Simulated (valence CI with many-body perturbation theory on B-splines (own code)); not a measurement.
Results of a calculation; reference values are marked as such.
## Sensitivity of CI+MBPT for Te³⁰⁺

Level of theory: relativistic CI+MBPT: four valence electrons over a frozen Dirac-Fock core [Ar], radial functions for each j: 6 s, 6 p, 5 d, 5 f, 1 g, with the one-electron correlation potential Σ1, the two-electron term Σ2, the three-electron term Σ3, Breit, model QED; selected CI, second order for the rest, scaled by the run's own slope (own B-spline code, finite nucleus).

No measured spectrum was set against this ion. As an estimate, large intervals hold to a few tenths of a per cent, small ones and those within an open d or f shell to about a per cent. Only levels of the ground parity were solved; by the run's estimate the other parity begins above the list, which can be wrong where configurations are misplaced.

The reference run has the lowest level (3d3/2^4) J=0 and an ionisation energy of 1803.30 eV. Its largest variational space holds 8174 state functions.

Levels are named by their leading jj configuration (3d3/2^4 stands for four electrons in 3d with j = 3/2), which in mixed levels can hold well under half, so a name can repeat and another be missing. Letters in brackets count levels of one name in rising energy.

Changed runs:
A. scale of Σ1 1 → 1.1
B. shift of the energy in Σ1 (hartree) 0 → -9.633; cutoff of virtual states (hartree) 5408 → 1920
C. scale of Σ1 1 → 0; scale of Σ2 1 → 0; three-electron term on → off
D. correlating orbitals by l 3 3 3 3 1 → 0 0 0 0 0 (bad on purpose)

Excitation energies of the reference run in cm⁻¹, and shifts in cm⁻¹:

| Level | Reference | A | B | C | D |
| --- | --- | --- | --- | --- | --- |
| (3d3/2^3 3d5/2) J=1 | 61409 | +69 | +1510 | -3322 | -1050 |
| (3d3/2^3 3d5/2) J=2 | 100661 | +99 | +2122 | -3940 | -1207 |
| (3d3/2^3 3d5/2) J=4 | 122885 | +83 | +1679 | -2328 | -147 |
| (3d3/2^3 3d5/2) J=3 | 122971 | +105 | +2210 | -3501 | -903 |
| (3d3/2^2 3d5/2^2) J=0 | 176062 | +135 | +2753 | -2167 | -154 |
| (3d3/2^2 3d5/2^2) J=4 [a] | 186270 | +140 | +2876 | -4986 | -641 |
| (3d3/2^2 3d5/2^2) J=3 [a] | 207257 | +131 | +2573 | -2206 | +249 |
| (3d3/2^2 3d5/2^2) J=2 [a] | 209239 | +123 | +2359 | -1437 | +1014 |
| (3d3/2^2 3d5/2^2) J=5 | 222864 | +145 | +2892 | -4810 | -110 |
| (3d3/2^2 3d5/2^2) J=1 | 229615 | +153 | +3045 | -2019 | +590 |
| (3d3/2^2 3d5/2^2) J=6 | 237257 | +149 | +2960 | -5553 | +16 |
| (3d3/2^2 3d5/2^2) J=4 [b] | 257179 | +155 | +3010 | -1538 | +544 |
| Ionisation energy (eV) | 1803.30 | +0.25 | -1.93 | -10.34 | -0.31 |

Run times: 5 timed runs behind this took 12 to 25 s of wall time each (median 23 s), on one thread of Arm Neoverse V1. The hosts were shared with other jobs, which can slow a run.
